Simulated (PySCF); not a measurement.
C$_{2}$H$_{9}$AlNP (SMILES C[N](C)[AlH][PH2]), singlet, geometry from GFN2-xTB (such geometries of metal compounds can be far from the true shape); BHANDHLYP/6-31G run with PySCF.

Input for PySCF:
```python
from pyscf import gto, scf, dft

mol = gto.M(
    atom='''
Al   -0.766477   -0.161398   -0.420702
H    -1.739697   -1.080816   -1.190184
N     0.696140   -1.010078    0.184118
C     1.789254   -0.371773    0.892458
C     0.888562   -2.437789    0.016705
H     1.916542   -0.795658    1.895563
H     2.736500   -0.486997    0.351615
H     1.569398    0.695002    0.991110
H     1.794851   -2.653038   -0.561462
H     0.972073   -2.945675    0.984703
H     0.025629   -2.839244   -0.518703
P    -1.064078    2.108374   -0.076961
H    -2.141944    2.145910   -0.966191
H    -0.147860    2.360997   -1.106710
''',
    basis='6-31g',
    charge=0,
    spin=0,
    verbose=4,
)

mf = dft.RKS(mol)
mf.xc = 'bhandhlyp'
mf.kernel()
```

Q: Predict the main parts of the log of this PySCF run.

A: 
```
PySCF version 2.14.0

[INPUT] verbose = 4
[INPUT] num. atoms = 14
[INPUT] num. electrons = 56
[INPUT] charge = 0
[INPUT] spin (= nelec alpha-beta = 2S) = 0
[INPUT] symmetry False subgroup None
[INPUT] Mole.unit = angstrom
[INPUT] Symbol           X                Y                Z      unit          X                Y                Z       unit  Magmom
[INPUT]  1 Al    -0.766477000000  -0.161398000000  -0.420702000000 AA   -1.448431610778  -0.304998017053  -0.795011560057 Bohr   0.0
[INPUT]  2 H     -1.739697000000  -1.080816000000  -1.190184000000 AA   -3.287550869727  -2.042446231048  -2.249121797839 Bohr   0.0
[INPUT]  3 N      0.696140000000  -1.010078000000   0.184118000000 AA    1.315513944355  -1.908770784448   0.347932594603 Bohr   0.0
[INPUT]  4 C      1.789254000000  -0.371773000000   0.892458000000 AA    3.381200027283  -0.702549150508   1.686501197677 Bohr   0.0
[INPUT]  5 C      0.888562000000  -2.437789000000   0.016705000000 AA    1.679138824696  -4.606753559477   0.031567874911 Bohr   0.0
[INPUT]  6 H      1.916542000000  -0.795658000000   1.895563000000 AA    3.621739486226  -1.503575708819   3.582094921859 Bohr   0.0
[INPUT]  7 H      2.736500000000  -0.486997000000   0.351615000000 AA    5.171235539872  -0.920290953485   0.664456051289 Bohr   0.0
[INPUT]  8 H      1.569398000000   0.695002000000   0.991110000000 AA    2.965732400440   1.313363436025   1.872926459318 Bohr   0.0
[INPUT]  9 H      1.794851000000  -2.653038000000  -0.561462000000 AA    3.391776824402  -5.013515218064  -1.061009409351 Bohr   0.0
[INPUT] 10 H      0.972073000000  -2.945675000000   0.984703000000 AA    1.836951743084  -5.566519001978   1.860818984038 Bohr   0.0
[INPUT] 11 H      0.025629000000  -2.839244000000  -0.518703000000 AA    0.048431790846  -5.365393560815  -0.980206609990 Bohr   0.0
[INPUT] 12 P     -1.064078000000   2.108374000000  -0.076961000000 AA   -2.010815995175   3.984249428154  -0.145435212273 Bohr   0.0
[INPUT] 13 H     -2.141944000000   2.145910000000  -0.966191000000 AA   -4.047687534155   4.055182187965  -1.825836374020 Bohr   0.0
[INPUT] 14 H     -0.147860000000   2.360997000000  -1.106710000000 AA   -0.279414904778   4.461637710920  -2.091378799317 Bohr   0.0

nuclear repulsion = 270.133400491203
number of shells = 47
number of NR pGTOs = 194
number of NR cGTOs = 71
basis = 6-31g
ecp = {}

******** <class 'pyscf.dft.rks.RKS'> ********
method = RKS
initial guess = minao
damping factor = 0
level_shift factor = 0
DIIS = <class 'pyscf.scf.diis.CDIIS'>
diis_start_cycle = 1
diis_space = 8
diis_damp = 0
SCF conv_tol = 1e-09
SCF conv_tol_grad = None
SCF max_cycles = 50
direct_scf = True
direct_scf_tol = 1e-13
XC library pyscf.dft.libxc version 7.1.2
    S. Lehtola, C. Steigemann, M. J. T. Oliveira, and M. A. L. Marques,  SoftwareX 7, 1–5 (2018)
XC functionals = bhandhlyp
    A. D. Becke,  J. Chem. Phys. 98, 1372 (1993)
    Defined through Gaussian implementation.
radial grids:
    Treutler-Ahlrichs [JCP 102, 346 (1995); DOI:10.1063/1.469408] (M4) radial grids

becke partition: Becke, JCP 88, 2547 (1988); DOI:10.1063/1.454033
pruning grids: <function nwchem_prune>
grids dens level: 3
symmetrized grids: False
atomic radii adjust function: <function treutler_atomic_radii_adjust>
small_rho_cutoff = 0
Set gradient conv threshold to 3.16228e-05
Initial guess from minao.
tot grids = 168776
init E= -720.255535823628
  HOMO = -0.258120997532205  LUMO = -0.0271284137958034  gap/eV = 6.28563
cycle= 1 E= -719.918566976272  delta_E= 0.337  |g|= 0.327  |ddm|=  3.2
  HOMO = -0.214969790580415  LUMO = 0.00594455705601815  gap/eV = 6.01139
cycle= 2 E= -719.919220314912  delta_E= -0.000653  |g|= 0.377  |ddm|= 0.791
  HOMO = -0.27804714288521  LUMO = -0.00105707113135911  gap/eV = 7.53728
cycle= 3 E= -719.95396806966  delta_E= -0.0347  |g|= 0.0466  |ddm|= 0.379
  HOMO = -0.271706829960526  LUMO = 0.00350010724344307  gap/eV = 7.48876
cycle= 4 E= -719.954502565283  delta_E= -0.000534  |g|= 0.0155  |ddm|= 0.0739
  HOMO = -0.272400416854226  LUMO = 0.00289361649727482  gap/eV = 7.49113
cycle= 5 E= -719.954593685575  delta_E= -9.11e-05  |g|= 0.00159  |ddm|= 0.0281
  HOMO = -0.27243881319844  LUMO = 0.00281054988158336  gap/eV = 7.48992
cycle= 6 E= -719.954594824342  delta_E= -1.14e-06  |g|= 0.000428  |ddm|= 0.00416
  HOMO = -0.272390166279553  LUMO = 0.00283527718294119  gap/eV = 7.48927
cycle= 7 E= -719.954594890106  delta_E= -6.58e-08  |g|= 0.000162  |ddm|= 0.000898
  HOMO = -0.272399718028899  LUMO = 0.00283705909517651  gap/eV = 7.48957
cycle= 8 E= -719.954594901148  delta_E= -1.1e-08  |g|= 2.47e-05  |ddm|= 0.000343
  HOMO = -0.272402419426495  LUMO = 0.00283558565713249  gap/eV = 7.48961
cycle= 9 E= -719.954594901521  delta_E= -3.74e-10  |g|= 5.25e-06  |ddm|= 8.16e-05
  HOMO = -0.272402533652112  LUMO = 0.00283633446490228  gap/eV = 7.48963
Extra cycle  E= -719.954594901526  delta_E= -5.23e-12  |g|= 3.25e-06  |ddm|= 1.4e-05
converged SCF energy = -719.954594901526
```
